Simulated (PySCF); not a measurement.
Isomers of C7H13FO2, from PBE0-D3(BJ)/def2-SVP geometry optimisation, gas phase (PySCF 2.14.0). One conformer each, no zero-point energy, no frequencies.

Problem. Which isomer lies lowest at this level?
A. `[CH3:1][C@H:2]([F:3])[C:4](=[O:5])[O:6][C:7]([CH3:8])([CH3:9])[CH3:10]` with C1–C2–C4–O5 -63°, C2–C4–O6–C7 180°: A = 2234, B = 837.0, C = 745.5 MHz, dipole 0.99 D
B. `[CH3:1][CH2:2][C@@H:3]1[CH2:4][O:5][CH2:6][C@@H:7]([CH2:8][F:9])[O:10]1` with C1–C2–C3–C4 -178°, C6–C7–C8–F9 -65°, C2–C3–C4–O5 -174°, C3–C4–O5–C6 60°, C4–O5–C6–C7 -59°, O5–C6–C7–C8 -72°: A = 2115, B = 892.9, C = 700.9 MHz, dipole 1.82 D
C. `[CH3:1][O:2][C@@H:3]1[CH2:4][CH2:5][C@H:6]([CH2:7][F:8])[CH2:9][O:10]1` with C1–O2–C3–C4 -175°, C5–C6–C7–F8 180°, O2–C3–C4–C5 -69°, C3–C4–C5–C6 -52°, C4–C5–C6–C7 176°, C5–C6–C9–O10 -55°: A = 2479, B = 793.0, C = 704.5 MHz, dipole 1.75 D

Solution. A. That is `CC(C)(OC(=O)[C@@H](F)C)C`, 18.6 kcal/mol below the next.

```
                  SMILES                                                            mapped SMILES      E (Eh)  relative (kcal/mol)  relative (kJ/mol)  dipole (D)
 C[C@H](F)C(=O)OC(C)(C)C   [CH3:1][C@H:2]([F:3])[C:4](=[O:5])[O:6][C:7]([CH3:8])([CH3:9])[CH3:10]  -523.92970                  0.0                0.0        0.99
 CO[C@@H]1CC[C@H](CF)CO1   [CH3:1][O:2][C@@H:3]1[CH2:4][CH2:5][C@H:6]([CH2:7][F:8])[CH2:9][O:10]1  -523.90002                 18.6               77.9        1.75
CC[C@@H]1COC[C@@H](CF)O1  [CH3:1][CH2:2][C@@H:3]1[CH2:4][O:5][CH2:6][C@@H:7]([CH2:8][F:9])[O:10]1  -523.88925                 25.4              106.2        1.82
```

As drawn, the lowest has a C=O bond and a C(=O)–O unit, which the highest lacks.

Timing: 3 timed runs behind this (PBE0-D3(BJ)/def2-SVP geometry optimisation; inputs of 23 atoms) needed 3 to 3.8 min of wall time each, on one thread of Arm Neoverse V2 (where recorded). Some hosts were shared, so the times are rough.
